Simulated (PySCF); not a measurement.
CH2I, doublet, geometry from GFN2-xTB (core potentials on I); PBE/def2-SVP in PySCF.

This input is right and runs as meant.

PySCF was given this input:
```python
from pyscf import gto, scf, dft

mol = gto.M(
    atom='''
C    -1.76238477   -0.01833772    0.07881161
I     0.28516808    0.00308136   -0.00770438
H    -2.28046389    0.90745591   -0.05339585
H    -2.25913562   -0.96074191   -0.01114158
''',
    basis='def2-svp',
    ecp={'I': 'def2-svp'},
    spin=1,
    verbose=4,
)

mf = dft.UKS(mol)
mf.xc = 'pbe'
mf.kernel()
mf.analyze()
```

It converges to -336.83685 Eh.

Edit:
```diff
-H    -2.28046389    0.90745591   -0.05339585
+H    -2,28046389    0.90745591   -0.05339585
```

**Question.** What happens when this is run?

**Answer.** A coordinate of atom 3 has a decimal comma. PySCF reads the comma as a separator and, without an error, puts this H at (-2, 28046389, 0.907) Å, far from the rest of the molecule. On that structure the run doesn't converge: `SCF not converged.`.

Edit:
```diff
     spin=1,
+    max_memory=4,
 )
```

**Question.** What does the program do after this edit?

**Answer.** max_memory was typed in GB, but PySCF reads MB. The program accepts it and gives the same energy as the correct input, -336.83685 Eh, so here the slip does no harm.

Edit:
```diff
 mf.xc = 'pbe'
+mf.max_cycle = 3
 mf.kernel()
```

**Question.** What happens when this is run?

**Answer.** max_cycle is too small for the SCF. The run doesn't converge: `SCF not converged.`.

Edit:
```diff
 ''',
-    basis='def2-svp',
-    ecp={'I': 'def2-svp'},
+    basis='6-31g*',
     spin=1,
```

**Question.** What happens when this is run?

**Answer.** 6-31G* has no functions for one of the elements. The program stops before any SCF cycle: `pyscf.lib.exceptions.BasisNotFoundError: Basis set not found for I in 6-31g*`.
